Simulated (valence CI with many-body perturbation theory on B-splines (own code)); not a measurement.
**From CI to CI+MBPT in Fr LXXIV**

Computed by valence CI with perturbative core correlation (CI+MBPT): four valence electrons over a frozen Dirac-Fock core [Ne], a basis of 11 s, 11 p, 9 d, 7 f, 5 g, 2 h, 1 i functions for each j, with the one-electron correlation potential Σ1 (screened to all orders), the two-electron term Σ2, the three-electron term Σ3, Breit, model QED; selected single and double excitations, second order for the rest (own B-spline code, finite nucleus).

The last digits are not significant, and no measured levels were compared; by estimate large intervals hold to a few tenths of a per cent, small ones and those within an open d or f shell to about a per cent.

Each rung adds one term. CI alone is the Dirac-Coulomb CI over the frozen core; QED comes last and gives the full result, which names the levels. Energies are above (3s^2 3p1/2^2) J=0 on the same rung, in eV.

Levels are named by their leading jj configuration (3d3/2^4 stands for four electrons in 3d with j = 3/2), which in mixed levels can hold well under half, so a name can repeat and another be missing. Letters in brackets count levels of one name in rising energy.

```csv
Level,CI alone,Σ1,Σ2,Σ3,Breit,QED,Full
(3s^2 3p1/2 3p3/2) J=1,783.6,+0.30,+0.22,+0.01,-9.22,+0.55,775.4
(3s^2 3p1/2 3p3/2) J=2,795.5,+0.30,+0.18,-0.01,-10.08,+0.54,786.4
(3s 3p1/2^2 3p3/2) J=2,1007.2,-0.02,+0.11,+0.07,-2.57,-7.48,997.4
(3s 3p1/2^2 3p3/2) J=1,1038.2,-0.02,-0.12,+0.03,-3.73,-6.12,1028.2
(3s^2 3p1/2 3d3/2) J=2,1058.3,+0.01,-0.06,-0.07,-11.08,-1.43,1045.6
(3s^2 3p1/2 3d3/2) J=1,1116.5,0.00,-0.82,-0.18,-8.32,-2.89,1104.3
(3s^2 3p1/2 3d5/2) J=2,1257.6,+0.24,-0.37,-0.14,-14.04,-1.02,1242.2
(3s^2 3p1/2 3d5/2) J=3,1261.2,+0.25,-0.26,-0.15,-15.51,-0.93,1244.6
(3s 3p1/2^2 3d3/2) J=1,1285.8,-0.32,-0.24,-0.05,-2.50,-9.52,1273.1
(3s 3p1/2^2 3d3/2) J=2,1295.9,-0.32,-0.27,-0.07,-3.16,-9.52,1282.6
(3s 3p1/2^2 3d5/2) J=3,1481.3,-0.08,-0.46,-0.11,-7.51,-9.10,1464.0
(3s 3p1/2^2 3d5/2) J=2,1498.2,-0.08,-0.49,-0.16,-6.93,-9.12,1481.4
(3s^2 3p3/2^2) J=2,1587.7,+0.61,+0.40,-0.01,-18.55,+1.01,1571.2
(3s^2 3p3/2^2) J=0,1611.7,+0.61,+0.34,-0.03,-17.57,+1.00,1596.0
(3s 3p1/2 3p3/2^2) J=2 [a],1776.6,+0.28,+0.47,+0.08,-11.45,-6.81,1759.2
(3s 3p1/2 3p3/2^2) J=3,1802.4,+0.29,+0.33,+0.06,-13.10,-6.78,1783.2
(3s 3p1/2 3p3/2^2) J=0,1812.0,+0.29,+0.41,+0.05,-11.60,-5.97,1795.1
(3s 3p1/2 3p3/2^2) J=2 [b],1831.0,+0.29,+0.10,+0.03,-14.47,-4.93,1812.0
(3s 3p1/2 3p3/2^2) J=1 [a],1832.6,+0.29,+0.11,+0.02,-12.99,-5.64,1814.4
(3s 3p1/2 3p3/2^2) J=1 [b],1847.9,+0.29,-0.21,+0.01,-11.12,-7.03,1829.8
(3s^2 3p3/2 3d3/2) J=3,1888.5,+0.31,-0.21,-0.14,-20.30,-1.10,1867.1
(3s^2 3p3/2 3d3/2) J=1,1897.1,+0.30,-0.47,-0.13,-17.46,-2.39,1876.9
(3s^2 3p3/2 3d3/2) J=2,1898.3,+0.30,-0.61,-0.12,-16.84,-3.30,1877.7
(3s^2 3p3/2 3d3/2) J=0,1897.1,+0.31,-0.38,-0.13,-17.14,-2.02,1877.8
(3s^2 3p3/2 3d5/2) J=4,2033.7,+0.55,+0.20,-0.08,-24.28,-0.45,2009.6
(3s 3p1/2 3p3/2 3d3/2) J=2 [a],2034.0,-0.02,+0.27,+0.05,-10.92,-9.75,2013.7
(3s 3p1/2 3p3/2 3d3/2) J=0 [a],2040.0,-0.02,+0.33,+0.01,-10.76,-9.14,2020.4
(3s^2 3p3/2 3d5/2) J=2,2046.2,+0.55,-0.03,-0.10,-23.41,-0.53,2022.7
(3s 3p1/2 3p3/2 3d3/2) J=1 [a],2043.8,-0.02,+0.25,0.00,-11.79,-8.98,2023.3
(3s 3p1/2 3p3/2 3d3/2) J=3 [a],2052.6,-0.02,+0.22,-0.01,-13.43,-8.95,2030.4
(3p1/2^2 3p3/2^2) J=2,2064.3,-0.02,-0.19,+0.04,-8.30,-12.24,2043.6
```

The middle columns are the shifts that each term adds.

How does the ionisation energy move along the ladder, and which term matters most?

CI alone 9914.2, + Σ1 9915.5, + Σ2 9915.7, + Σ3 9915.5, + Breit 9896.7, + QED 9895.7 eV. The largest step is Breit, -18.8 eV. NIST lists 9890 ± 90 eV (theoretical).

Time and hardware: the calculation behind this took 3.2 min (wall time) on one thread of Arm Neoverse V2. The host was shared with other jobs.
